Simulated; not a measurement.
Species: neutral bohrium. Configuration: [Rn] 5f14 6d5 7p2 (not the ground configuration). All-electron calculation, scalar-relativistic Kohn-Sham, SCAN, spin-unpolarised, spherical densities, finite nucleus; meta-GGA in the generalised Kohn-Sham scheme; Fermi nuclear charge, rms radius 5.97 fm (estimated from 0.836 A^(1/3) + 0.57 fm). Program: a radial shooting solver on a logarithmic mesh with Libxc functionals.

Unscreened Slater integrals over Kohn-Sham orbitals (hartree).

F0(7p,7p): 0.20688
F2(7p,7p): 0.11027
F0(7p,6d): 0.25533
F2(7p,6d): 0.085226
G1(7p,6d): 0.048976
G3(7p,6d): 0.035696
F0(7p,5f): 0.27262
F2(7p,5f): 0.031088
G2(7p,5f): 0.0071528
G4(7p,5f): 0.0063697
F0(7p,6p): 0.26599
F2(7p,6p): 0.053099
G0(7p,6p): 0.0081642
G2(7p,6p): 0.011275
F0(6d,6d): 0.43852
F2(6d,6d): 0.22939
F4(6d,6d): 0.15168
F0(6d,5f): 0.55685
F2(6d,5f): 0.15811
F4(6d,5f): 0.077775
G1(6d,5f): 0.061014
G3(6d,5f): 0.051374
G5(6d,5f): 0.040419
F0(6d,6p): 0.51686
F2(6d,6p): 0.24441
G1(6d,6p): 0.26846
G3(6d,6p): 0.16814
F0(5f,5f): 1.0917
F2(5f,5f): 0.55101
F4(5f,5f): 0.36466
F6(5f,5f): 0.26984
F0(5f,6p): 0.78611
F2(5f,6p): 0.32132
G2(5f,6p): 0.17122
G4(5f,6p): 0.13237
F0(6p,6p): 0.67245
F2(6p,6p): 0.36913

Derived for the open shells (J is the average intra-shell exchange parameter used in DFT+U). 6d: Racah B = F2/49 - 5 F4/441 = 0.002962 hartree, C = 35 F4/441 = 0.01204 hartree, C/B = 4.06, F4/F2 = 0.661, J = (F2 + F4)/14 = 0.02722 hartree. 7p: J = F2/5 = 0.02205 hartree.

Cost: the calculation behind this needed 0.17 s of wall time on one thread (processor not recorded).
